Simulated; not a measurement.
**Correcting a cheap level on P-containing molecules**

The atomisation energy (no zero-point term) in kJ/mol of 7 P-containing molecules: x at HF/def2-TZVPP, y at CCSD(T)/CBS estimate. Shapes, held fixed at every level: PBE0-D4/def2-TZVP. Flexible molecules stand in one conformer, not always the lowest. Programs: an electronic-structure code.

```
                              molecule  x (kJ/mol)  y (kJ/mol)
          P4O6 (phosphorus(iii) oxide)        2531        4449
                        AlH(CH3)2(PH3)        3402           ?
                         BH(CH3)2(PH3)        3640        4796
   P(CH3)3O (trimethylphosphine oxide)        3922        5333
               C4H11P (SMILES CCP(C)C)        4502        5989
C10H23P (SMILES CC(C)P(C(C)C)C(C)(C)C)       10025       13355
C10H23P (SMILES CCP(C(C)(C)C)C(C)(C)C)       10026       13359
```

Q: Fit y = c + s·x to the known rows and predict y for AlH(CH3)2(PH3).

A: 
1. Means of the 6 rows: x = 5774.33, y = 7880.2.
2. Σ(Δx)² = 56269397, Σ(Δx·Δy) = 71401318, so the slope is 71401318/56269397 = 1.2689.
3. Intercept: 7880.2 − (1.2689) × 5774.33 = 553.2. The largest residual of the fit is 684.
4. AlH(CH3)2(PH3): 553.2 + 1.2689 × 3402 = 4870 kJ/mol.

CCSD(T)/CBS estimate gives 4515 kJ/mol, so the prediction is off by +355 kJ/mol, within the largest residual. Uncorrected, HF/def2-TZVPP misses AlH(CH3)2(PH3) by -1113 kJ/mol, and the other rows by 2106 on average. The line overshoots: the miss goes from -1113 to +355. Hartree–Fock lacks correlation, which doesn't scale simply with the atomisation energy. Left out in turn, the other rows are missed by 413 kJ/mol on average. The CBS estimate extrapolates MP2 from def2-TZVPP and def2-QZVPP and adds CCSD(T) − MP2 in the triple-zeta set, cores frozen.

Wall time of the runs with 10 to 34 atoms in the input: MP2/def2-QZVPP single point (7 runs), 4.5 to 46 s each on 2 to 11 threads, plus one NVIDIA H100 GPU for 3 of the runs; CCSD(T)/def2-TZVPP single point (7 runs), 12 s to 16 min each on 2 to 11 threads, plus one NVIDIA H100 GPU for 3 of the runs. They ran on 2 to 11 threads of various AMD EPYC and Arm Neoverse processors, plus one NVIDIA H100 GPU for 6 of the runs. Each time covers all that its run computed. The hosts and some GPUs were shared with other jobs. The program was a development build.
